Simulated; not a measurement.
**CH3F4NbO: where a starting geometry ends**

The starting geometry of this gas-phase singlet was optimised with GFN2-xTB.

```csv
atom,x (Å),y (Å),z (Å)
C,0.3016,-0.9223,0.2387
F,-2.0191,0.7606,-0.1061
F,-0.2289,1.1986,-1.8380
F,-0.4634,1.5491,1.7110
F,1.3957,1.8700,0.0112
Nb,-0.3282,1.3988,-0.0680
O,-0.2917,-1.6426,-0.7221
H,-1.2377,-1.7871,-0.5435
H,-0.0291,-1.1346,1.2710
H,1.3931,-0.9515,0.1046
```

Q: Predict what it relaxes into with PBE0-D4/def2-SVP.

A: A new bond forms, giving a structure given below by its coordinates. Distances that change by over a tenth: C1–Nb6 (2.42 → 2.14 Å). Contacts that close: Nb6–O7 (3.11 → 2.23 Å).

The energy falls by 1.68 eV over 18 steps:

| step | E − E(last) (eV) |
| --- | --- |
| 1 | 1.676 |
| 3 | 0.672 |
| 5 | 0.460 |
| 7 | 0.270 |
| 9 | 0.140 |
| 10 | 0.095 |
| 12 | 0.023 |
| 14 | 0.003 |
| 16 | 0.000 |
| 18 | 0.000 |

Final geometry (Å):

```yaml
atoms:
  - { symbol: C, position_ang: [0.3480, -0.9657, 0.4875] }
  - { symbol: F, position_ang: [-1.9671, 0.2881, 0.5308] }
  - { symbol: F, position_ang: [-0.8400, 1.4581, -1.7175] }
  - { symbol: F, position_ang: [-0.5252, 2.4320, 1.1895] }
  - { symbol: F, position_ang: [1.5069, 1.3542, -0.2209] }
  - { symbol: Nb, position_ang: [-0.3120, 1.0151, 0.0106] }
  - { symbol: O, position_ang: [-0.0175, -1.0011, -0.8970] }
  - { symbol: H, position_ang: [-0.8385, -1.4897, -1.0480] }
  - { symbol: H, position_ang: [-0.2837, -1.5952, 1.1260] }
  - { symbol: H, position_ang: [1.4215, -1.1568, 0.5979] }
```

The end wasn't checked by frequencies. Atoms past krypton carry core potentials, without spin–orbit terms. Run with an electronic-structure code, 80 s on 2 threads of Arm Neoverse V1, on a shared host.
